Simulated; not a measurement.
Reactions of BF2H3OSi, SMILES `FB(F)O[SiH3]`.

Calculated with an electronic-structure code (gas phase, PBE0-D4/def2-TZVP geometries, no zero-point term in ΔE). CCSD(T)/CBS is the MP2 limit (def2-TZVPP, def2-QZVPP) plus CCSD(T) − MP2 in def2-TZVPP, frozen cores. This one scheme is used for every species. For Ge outer-core shells are correlated without core-valence functions, which leaves a few kJ/mol of doubt a bond. Scalar relativity is left out up to krypton. One conformer a species, not always the lowest.

```
                                                                                  reaction  MP2/CBS(def2) (kJ/mol)  CCSD(T)/CBS(def2) (kJ/mol)
                                   `FB(F)O[SiH3]` + `CC(=O)O` → `CC(=O)O[SiH3]` + `OB(F)F`                       5                           6
                     `FB(F)O[SiH3]` + `C[O][GeH2][OH]` → `COB(F)O[SiH3]` + `[OH][GeH2][F]`                     -27                         -27
                               `FB(F)O[SiH3]` + `CS[SiH2]O` → `CS[SiH2]O[SiH3]` + `OB(F)F`                     -18                         -18
`FB(F)O[SiH3]` + `[NH2][Ge]([NH2])([OH])[F]` → `OB(F)O[SiH3]` + `[NH2][Ge]([NH2])([F])[F]`                     -16                         -16
                           `FB(F)O[SiH3]` + `O=CBO[SiH3]` → `O=CB(F)F` + `[SiH3]OBO[SiH3]`                       6                           6
```

Largest T1 diagnostic: 0.015, for `O=CBO[SiH3]`.

Wall-clock times of runs on species here (5 to 13 atoms): PBE0-D4/def2-TZVPP single point (15 runs), 0.75 to 6 s each on 2 to 4 threads; CCSD(T)/def2-TZVPP single point (15 runs), 2.6 s to 5.4 min each on 2 to 4 threads, plus one NVIDIA H100 GPU for one of the runs. They ran on various AMD EPYC, Arm Neoverse and Intel Xeon processors (where recorded). Some hosts and some GPUs were shared, and the program was a development build.
